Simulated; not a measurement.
The numbers below are computed, except where a source is named.
The mean radii <r> (bohr) of the occupied orbitals of an atom or ion are listed with their occupations. Level of theory: scalar-relativistic Kohn-Sham, r2SCAN, spin-polarised, spherical densities, finite nucleus; meta-GGA in the generalised Kohn-Sham scheme; Fermi nuclear charge, rms radius of each element as measured or else 0.836 A^(1/3) + 0.57 fm (a radial shooting solver on a logarithmic mesh with Libxc functionals).

orbital  occ.      <r>
1s down     1  0.01388
1s up       1  0.01388
2s down     1  0.05826
2s up       1  0.05826
2p down     3  0.05413
2p up       3  0.05413
3s up       1   0.1502
3s down     1   0.1502
3p up       3   0.1542
3p down     3   0.1542
3d up       5   0.1403
3d down     5   0.1403
4s up       1   0.3258
4s down     1   0.3258
4p up       3   0.3502
4p down     3   0.3502
4d up       5   0.3640
4d down     5   0.3640
4f up       7   0.3623
4f down     7   0.3623
5s up       1   0.6837
5s down     1   0.6832
5p up       3   0.7679
5p down     3   0.7672
5d up       5   0.9034
5d down     5   0.9024
6s up       1    1.485
6s down     1    1.490
6p up       3    1.762
6p down     3    1.768
5f up       1    1.379

Name the element and its charge. Open shells, if any, are filled with parallel spins first.

Answer. Z = 91, protactinium, charge +4: Pa4+ in [Rn] 5f1. The 1s radius gives Z: for a bare nucleus <r> = (2 gamma + 1)/(2Z) with gamma = sqrt(1 - (Z/c)^2), 0.01371 bohr for Z = 91, and screening makes it slightly larger (0.01388 here). The occupations add up to 87, and the charge is Z minus that.

The run behind this took 0.35 s on one thread (processor not recorded).
